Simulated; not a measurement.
Cf LIX, configuration [Kr] 4d4. Method: scalar-relativistic Kohn-Sham, PBE, spin-unpolarised, spherical densities, point nucleus; computed with a radial shooting solver on a logarithmic mesh with Libxc functionals.

Normalised radial functions P(r) = r R(r), r in bohr:

r              2p       3p
0.0005131  0.0175   0.0095
0.0005785  0.0212   0.0115
0.0006522  0.0256   0.0139
0.0007295  0.0305   0.0166
0.0008225  0.0369   0.0201
0.0009274  0.0445   0.0243
0.001046   0.0538   0.0293
0.001179   0.0650   0.0354
0.001329   0.0784   0.0427
0.001487   0.0935   0.0509
0.001676   0.1128   0.0614
0.00189    0.1360   0.0740
0.002131   0.1639   0.0892
0.002403   0.1974   0.1073
0.002709   0.2375   0.1291
0.00303    0.2820   0.1532
0.003417   0.3386   0.1837
0.003852   0.4058   0.2200
0.004343   0.4856   0.2629
0.004897   0.5797   0.3133
0.005521   0.6903   0.3724
0.006176   0.8103   0.4363
0.006963   0.9589   0.5149
0.007851   1.1302   0.6049
0.008852   1.3259   0.7067
0.009981   1.5473   0.8205
0.01116    1.7773   0.9368
0.01259    2.0479   1.0709
0.01419    2.3409   1.2119
0.016      2.6518   1.3554
0.01804    2.9732   1.4947
0.02034    3.2947   1.6211
0.02275    3.5833   1.7174
0.02565    3.8645   1.7844
0.02892    4.0984   1.7985
0.03261    4.2649   1.7429
0.03677    4.3446   1.6011
0.04146    4.3208   1.3595
0.04637    4.1956   1.0366
0.05228    3.9487   0.5867
0.05895    3.5929   0.0413
0.06646    3.1476  -0.5734
0.07494    2.6430  -1.2162
0.08382    2.1511  -1.7946
0.0945     1.6390  -2.3341
0.1066     1.1767  -2.7331
0.1201     0.7904  -2.9451
0.1355     0.4927  -2.9467
0.1527     0.2825  -2.7453
0.1708     0.1544  -2.4079
0.1926     0.0730  -1.9460
0.2172     0.0307  -1.4523
0.2448     0.0113  -0.9943
0.2761     0.0036  -0.6193
0.3113     0.0010  -0.3474
0.3482     0.0002  -0.1824
0.3925     0.0000  -0.0808
0.4426     0.0000  -0.0310
0.499      0.0000  -0.0101
0.5626     0.0000  -0.0028
0.6344     0.0000  -0.0006
0.7096     0.0000  -0.0001
0.8        0.0000  0.0000
0.902      0.0000  0.0000

2p: eigenvalue -24325 eV, 0 radial nodes, <r> = 0.0493 bohr, 90 % of the charge inside 0.0808 bohr. 3p: eigenvalue -8491.5 eV, 1 radial node at r = 0.0594 bohr, <r> = 0.138 bohr, 90 % of the charge inside 0.206 bohr.

The calculation behind this took 0.11 s (wall time) on one thread (processor not recorded).
